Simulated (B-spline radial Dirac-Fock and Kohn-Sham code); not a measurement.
**Scattering functions of Fm⁷⁶⁺**

System: fermium as Fm⁷⁶⁺, 1s2 2s2 2p6 3s2 3p6 3d6.

Calculated with a radial B-spline solver, using Dirac-Fock densities. f₀ is the Fourier transform of the spherical electron density, S the Waller-Hartree incoherent function, and s = sin θ/λ. The electron scattering factor follows from the Mott-Bethe formula f_e = 0.023934 Å⁻¹·(Z − f₀)/s².

| s (Å⁻¹) | f₀ | S | f_e (Å) |
| --- | --- | --- | --- |
| 0 | 24.000 | 0.000 | – |
| 0.05 | 23.995 | 0.005 | 727.641 |
| 0.1 | 23.980 | 0.018 | 181.946 |
| 0.15 | 23.955 | 0.041 | 80.891 |
| 0.2 | 23.920 | 0.074 | 45.522 |
| 0.25 | 23.876 | 0.115 | 29.151 |
| 0.3 | 23.821 | 0.165 | 20.258 |
| 0.35 | 23.757 | 0.224 | 14.896 |
| 0.4 | 23.683 | 0.291 | 11.416 |
| 0.45 | 23.600 | 0.367 | 9.030 |
| 0.5 | 23.508 | 0.452 | 7.323 |
| 0.6 | 23.296 | 0.645 | 5.100 |
| 0.7 | 23.049 | 0.869 | 3.759 |
| 0.8 | 22.768 | 1.121 | 2.888 |
| 0.9 | 22.457 | 1.401 | 2.291 |
| 1 | 22.115 | 1.704 | 1.864 |
| 1.1 | 21.746 | 2.029 | 1.548 |
| 1.2 | 21.353 | 2.373 | 1.307 |
| 1.4 | 20.501 | 3.109 | 0.971 |
| 1.6 | 19.579 | 3.891 | 0.752 |
| 1.8 | 18.608 | 4.700 | 0.601 |
| 2 | 17.608 | 5.519 | 0.493 |
| 2.5 | 15.104 | 7.525 | 0.325 |
| 3 | 12.778 | 9.364 | 0.232 |
| 3.5 | 10.784 | 10.979 | 0.174 |
| 4 | 9.178 | 12.369 | 0.136 |
| 5 | 7.035 | 14.582 | 0.089 |
| 6 | 5.863 | 16.240 | 0.063 |

f₀ starts at the number of electrons, 24, and has fallen to half at s ≈ 3.20 Å⁻¹. The sum of ⟨r²⟩ over the electrons is 0.2710 bohr². For an ion f_e diverges as s goes to zero, because of the net charge.
